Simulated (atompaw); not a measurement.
## How hard is this palladium PAW (atompaw) potential?

```json
{
 "Element": "Pd",
 "Generator": "atompaw 4.2.0.5",
 "Type": "PAW",
 "Functional": "LDA (PW92)",
 "Relativity": "scalar-relativistic",
 "Frozen core": "[Ar] 3d10",
 "Valence charge": "18",
 "Reference configuration": "4s2 4p6 4d10 5s0 5p0",
 "Partial waves": "4s (bound); 5s (bound, empty); 4p (bound); 5p (bound, empty); 4d (bound); 4d channel at 0.75 Ry",
 "Local potential": "troulliermartins scheme with l = 3 at 0 Ry, radius 1.70 bohr",
 "Core correction": "smooth core density matched at 1.85 bohr",
 "Augmentation charge": "besselshape compensation charge, radius 1.54 bohr; PAW radius 2.40 bohr; waves and projectors: bloechl"
}
```

The pseudo-atom Hamiltonian at the reference potential is diagonalised in spherical Bessel functions j_l(qr) that vanish at 20 bohr, with q² up to the cutoff. All-electron valence levels (Ry): 4s -6.2794, 5s -0.2654, 4p -3.7750, 5p -0.0262, 4d -0.3167.

How do the lowest levels (Ry) of each channel move with the cutoff, and are there ghosts?

```csv
cutoff (Ry),s #1,s #2,p #1,p #2,d #1,d #2,f #1,f #2,Σ f·Δε (mRy)
8,-0.4856,-0.0140,-0.0725,0.0527,0.0680,0.1553,0.1149,0.2473,37649.7
12,-2.6414,-0.2291,-0.1279,0.0447,0.0678,0.1533,0.1149,0.2473,33003.2
18,-5.0347,-0.2502,-1.4334,-0.0062,0.0668,0.1446,0.1149,0.2473,20373.3
30,-6.1569,-0.2609,-3.3561,-0.0229,-0.0205,0.0740,0.1149,0.2473,5720.0
40,-6.2577,-0.2647,-3.6913,-0.0251,-0.2286,0.0707,0.1149,0.2473,1426.5
50,-6.2595,-0.2653,-3.7658,-0.0257,-0.2985,0.0704,0.1149,0.2473,276.0
60,-6.2659,-0.2653,-3.7726,-0.0258,-0.3135,0.0703,0.1149,0.2473,72.7
80,-6.2760,-0.2654,-3.7734,-0.0258,-0.3165,0.0703,0.1149,0.2473,17.7
110,-6.2792,-0.2654,-3.7747,-0.0258,-0.3166,0.0703,0.1149,0.2473,2.5
140,-6.2794,-0.2654,-3.7749,-0.0258,-0.3167,0.0703,0.1149,0.2473,0.4
180,-6.2794,-0.2654,-3.7750,-0.0258,-0.3167,0.0703,0.1149,0.2473,0.0
400,-6.2794,-0.2654,-3.7750,-0.0258,-0.3167,0.0703,0.1149,0.2473,0.0
```

Result: no extra level below or beside the all-electron valence levels (s, p, d, f tested); 10 mRy is reached at 90 Ry and 1 mRy at 140 Ry.

Cost: the atompaw run behind this needed 5.1 s (wall time) on one thread (processor not recorded).
